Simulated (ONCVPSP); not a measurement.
## BLYP ONCV dataset for europium (Eu), scalar-relativistic all-electron reference.

```
Element                 : europium
Generator               : ONCVPSP 4.0.1
Type                    : optimised norm-conserving Vanderbilt (ONCV)
Functional              : BLYP
Relativity              : scalar-relativistic
Frozen core             : [Kr] 4d10
Valence charge          : 17
Reference configuration : 4f7 5s2 5p6 6s1.5 6p0.5
Partial waves           : 5s+6s: rc 2.00 bohr, ncon 3, nbas 6, qcut 5.1 1/bohr, 3 projectors, debl 3.4 Ha; 5p+6p: rc 2.70 bohr, ncon 4, nbas 8, qcut 6.4 1/bohr, 2 projectors; d scattering state at 0.08 Ha: rc 2.25 bohr, ncon 5, nbas 8, qcut 4.6 1/bohr, 1 projector; 4f: rc 1.20 bohr, ncon 3, nbas 8, qcut 15.4 1/bohr, 2 projectors, debl 1.6 Ha
Local potential         : polynomial inside 1.15 bohr (lpopt 5, dvloc0 0 Ha)
Core correction         : Teter function, fcfact 2.25, rcfact 1.65
```

All-electron outer shells of the reference configuration (BLYP, scalar-relativistic, ld1.x):

| shell | level (eV) | outermost node (bohr) | outermost maximum (bohr) |
| --- | --- | --- | --- |
| 4d | -135.22 | 0.27 | 0.57 |
| 5s | -45.13 | 0.67 | 1.23 |
| 5p | -24.23 | 0.72 | 1.41 |
| 6s | -3.91 | 1.66 | 3.51 |
| 4f | -3.18 | – | 0.60 |
| 6p | -1.35 | 2.02 | 4.86 |

(1) Does the generator finish with these settings?

## Answers

(1) No. ONCVPSP 4.0.1 stopped with "sratom123: lschfb convergence ERROR n,l,iter= 4 3 4": the all-electron bound-state solver failed for one shell.

Cost: the ONCVPSP run behind this lasted 0.06 s of wall time on one thread (processor not recorded).
